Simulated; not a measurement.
All-electron atom: Tc2+ in [Kr] 4d5.

Calculated with a radial shooting solver on a logarithmic mesh with Libxc functionals: Dirac Kohn-Sham, PBE, spin-unpolarised, spherical densities, finite nucleus; open shells fill j = l - 1/2 first; Fermi nuclear charge, rms radius 4.4112 fm.

Energy parts (hartree):
| part | energy |
|---|---|
| total | -4285.38339 |
| kinetic | 4451.38611 |
| electron-nucleus | -10331.36135 |
| Hartree | 1722.68640 |
| exchange-correlation | -128.09454 |

Orbitals (lengths in bohr, moments of r in powers of bohr; <r^-3> diverges for s and p1/2; r(max) is where P^2 peaks):
orbital  occ.  eigenvalue (hartree)  <r^-3>   r(max)
1s1/2       2             -767.0947       -  0.02228
2s1/2       2             -109.9231       -   0.1263
2p1/2       2             -101.4088       -  0.09814
2p3/2       4             -97.06298    2594   0.1020
3s1/2       2             -19.63583       -   0.3725
3p1/2       2             -16.36345       -   0.3595
3p3/2       4             -15.63676   439.8   0.3689
3d3/2       4              -9.84845   64.95   0.3099
3d5/2       6              -9.70878   61.77   0.3126
4s1/2       2              -3.28724       -   0.9500
4p1/2       2              -2.33252       -    1.007
4p3/2       4              -2.22439   65.52    1.032
4d3/2       4              -0.83073   5.404    1.258
4d5/2       1              -0.81945   5.101    1.269
5s1/2       0              -0.67549       -    2.521
5p1/2       0              -0.48844       -    2.976
5p3/2       0              -0.47684   7.079    3.046

The highest occupied level is 4d5/2 at -22.298 eV. For comparison, the ionisation energy in NIST's Atomic Spectra Database is 29.550 eV (semi-empirical). In exact Kohn-Sham theory the highest level is minus the ionisation energy, but local and semilocal functionals leave it too shallow, through self-interaction and a potential that decays too fast; potentials with the right tail come closer. Summed over all electrons, <r^2> = 31.23 bohr^2, which gives a Langevin (diamagnetic) susceptibility term of -24.7 x 10^-6 cm^3/mol. The electron density at the nucleus is 1.001e+05 e/bohr^3.

Beside tabulated values, note that spin-unpolarised runs miss the spin-polarisation part of the exchange energy of open shells.

The run behind this took 0.13 s of wall time on one thread (processor not recorded).
